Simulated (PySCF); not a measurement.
Compound: C₇H₁₂N₂.
Numbering: `[CH2:1]=[CH:2][N:3]1[CH2:4][CH2:5][CH2:6][N:7]1[CH:8]=[CH2:9]` (hydrogens: H10, H11 on C1; H12 on C2; H13, H14 on C4; H15, H16 on C5; H17, H18 on C6; H19 on C8; H20, H21 on C9)

The same species was optimised twice, with GFN2-xTB and with PBE0-D3(BJ)/def2-SVP (PySCF), and the same property calculations (PySCF, gas phase) were run on both structures.

| coordinate | GFN2-xTB | PBE0-D3(BJ)/def2-SVP | change |
| --- | --- | --- | --- |
| C1=C2 (Å) | 1.329 | 1.343 | +0.014 |
| N3–N7 (Å) | 1.413 | 1.400 | -0.013 |
| C8=C9 (Å) | 1.326 | 1.337 | +0.011 |
| N7–C8 (Å) | 1.390 | 1.399 | +0.009 |
| C5–C6 (Å) | 1.534 | 1.529 | -0.005 |
| C6–N7 (Å) | 1.451 | 1.456 | +0.005 |
| C4–C5 (Å) | 1.534 | 1.530 | -0.004 |
| C2–N3 (Å) | 1.374 | 1.377 | +0.003 |
| N3–C4 (Å) | 1.456 | 1.458 | +0.002 |
| C6–N7–C8 (°) | 118.9 | 117.1 | -1.8 |
| N7–C8–C9 (°) | 125.5 | 126.8 | +1.3 |
| N3–N7–C6 (°) | 106.0 | 105.1 | -0.9 |
| N3–C4–C5 (°) | 104.7 | 103.9 | -0.8 |
| C2–N3–N7 (°) | 117.0 | 117.6 | +0.6 |
| N3–N7–C8 (°) | 115.7 | 115.1 | -0.6 |
| C5–C6–N7 (°) | 103.3 | 102.7 | -0.6 |
| C4–N3–N7 (°) | 110.4 | 110.9 | +0.5 |
| C1–C2–N3–C4 (°) | -25 | -23 | +2 |
| C6–N7–C8–C9 (°) | 146 | 138 | -8 |

Rotational constants: A = 2124, B = 1604, C = 1100 MHz (GFN2-xTB) against A = 2177, B = 1554, C = 1113 MHz (PBE0-D3(BJ)/def2-SVP). Point groups within 0.08 Å: C1 and C1.

On the GFN2-xTB structure: HOMO (eV) -5.55 [PBE0/pcSseg-1]; LUMO (eV) 0.92 [PBE0/pcSseg-1]; dipole (D) 2.60 [PBE0/pcSseg-1]; GIAO shielding of C1/C9 (mean) (ppm) 100.1 [PBE0/pcSseg-1]; GIAO shielding of C2/C8 (mean) (ppm) 37.0 [PBE0/pcSseg-1]; GIAO shielding of N3/N7 (mean) (ppm) 120.4 [PBE0/pcSseg-1]; GIAO shielding of C4/C6 (mean) (ppm) 136.1 [PBE0/pcSseg-1]; GIAO shielding of C5 (ppm) 156.2 [PBE0/pcSseg-1].

Task: What do these properties become on the PBE0-D3(BJ)/def2-SVP structure?

Result: 
| property | level | on GFN2-xTB | on PBE0-D3(BJ)/def2-SVP | change |
| --- | --- | --- | --- | --- |
| HOMO (eV) | PBE0/pcSseg-1 | -5.55 | -5.59 | -0.04 |
| LUMO (eV) | PBE0/pcSseg-1 | 0.92 | 0.83 | -0.09 |
| dipole (D) | PBE0/pcSseg-1 | 2.60 | 2.56 | -0.04 |
| energy, GFN2-xTB geometry as zero (kcal/mol) | PBE0/pcSseg-1 | 0.0 | -0.8 | -0.8 |
| GIAO shielding of C1/C9 (mean) (ppm) | PBE0/pcSseg-1 | 100.1 | 96.2 | -3.9 |
| GIAO shielding of C2/C8 (mean) (ppm) | PBE0/pcSseg-1 | 37.0 | 33.8 | -3.2 |
| GIAO shielding of N3/N7 (mean) (ppm) | PBE0/pcSseg-1 | 120.4 | 122.1 | +1.7 |
| GIAO shielding of C4/C6 (mean) (ppm) | PBE0/pcSseg-1 | 136.1 | 134.6 | -1.5 |
| GIAO shielding of C5 (ppm) | PBE0/pcSseg-1 | 156.2 | 156.1 | -0.1 |

The heavy atoms differ by 0.062 Å rms after alignment. Among bonds between heavy atoms C1=C2 and N3–N7 change most and about equally (-0.013 to +0.014 Å). Changes are differences of the printed values. Neither structure is proved a minimum here.

Wall times with 21 atoms in the input: PBE0/pcSseg-1 NMR shielding (2 runs), 28 to 46 s each; PBE0-D3(BJ)/def2-SVP geometry optimisation, 1.8 min. They ran on one thread of Intel Xeon 6975P-C or Intel Xeon Platinum 8375C. Each time covers all that its run computed. The hosts were shared with other jobs.
